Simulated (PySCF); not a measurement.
Geometries of 2 isomers of C6H9N, from PBE0-D3(BJ)/def2-SVP geometry optimisation, gas phase (PySCF). One conformer each, no zero-point energy, no frequencies.

Task: Which is lower in electronic energy at this level?
A.
```xyz
16
angstrom
C      1.422    1.744    0.898
C      1.564    0.482    0.471
C      0.593   -0.242   -0.350
C      0.751   -1.548   -0.628
C     -0.539    0.538   -0.932
N     -1.787    0.361   -0.797
C     -2.320   -0.676    0.040
H      0.537    2.342    0.660
H      2.189    2.219    1.515
H      2.462   -0.081    0.752
H      0.042   -2.089   -1.259
H      1.607   -2.107   -0.238
H     -0.228    1.390   -1.562
H     -2.837   -1.417   -0.593
H     -3.098   -0.238    0.686
H     -1.585   -1.209    0.670
```
B.
```xyz
16
angstrom
N      2.094   -0.796   -0.361
C      0.733   -0.304   -0.458
C     -0.235   -1.308    0.110
C     -1.467   -0.936    0.496
C     -1.875    0.467    0.432
C     -0.956    1.433    0.266
C      0.500    1.076    0.167
H      2.738   -0.143   -0.803
H      2.369   -0.849    0.620
H      0.497   -0.227   -1.541
H      0.084   -2.354    0.119
H     -2.186   -1.681    0.847
H     -2.931    0.718    0.557
H     -1.248    2.487    0.271
H      0.931    1.074    1.191
H      1.061    1.839   -0.396
```

Result: B. That is `N[C@H]1C=CC=CC1`, 26.8 kcal/mol below the other.

| SMILES | atoms numbered as above | E (Eh) | relative (kcal/mol) | relative (kJ/mol) | dipole (D) |
| --- | --- | --- | --- | --- | --- |
| N[C@H]1C=CC=CC1 | [NH2:1][C@H:2]1[CH:3]=[CH:4][CH:5]=[CH:6][CH2:7]1 | -288.22865 | 0.0 | 0.0 | 1.36 |
| C=CC(=C)/C=N\C | [CH2:1]=[CH:2][C:3](=[CH2:4])/[CH:5]=[N:6]\[CH3:7] | -288.18586 | 26.8 | 112.3 | 1.76 |

As drawn, the lower has an N–H bond, which the higher lacks; the higher has a C=N bond, which the lower lacks.

Time and hardware: of two timed runs behind this (PBE0-D3(BJ)/def2-SVP geometry optimisation; inputs of 16 atoms), the shorter took 81 s of wall time and the longer 84 s, on one thread (processor not recorded).
